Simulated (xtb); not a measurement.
ketene (C₂H₂O), singlet, geometry from GFN2-xTB.

xtb was given this input:
```
$ xtb mol.xyz --gfn 0 --json

# file mol.xyz
5

C     -0.01148162     0.02136311    -1.19190098
C      0.00092956    -0.00172957     0.09649676
H      0.00249612     0.94826436    -1.73006124
H     -0.03614064    -0.88566416    -1.76255958
O      0.01211961    -0.02255018     1.25813077
```

Question: What does this run give for the partial charges in atom order, total energy, HOMO-LUMO gap?

Answer: 
```
Property                                                              Result
-----------------------------  ---------------------------------------------
partial charges in atom order  C1 -0.42, C2 0.42, H3 0.21, H4 0.21, O5 -0.42
total energy                                                      -8.5790 Eh
HOMO-LUMO gap                                                        3.81 eV
```
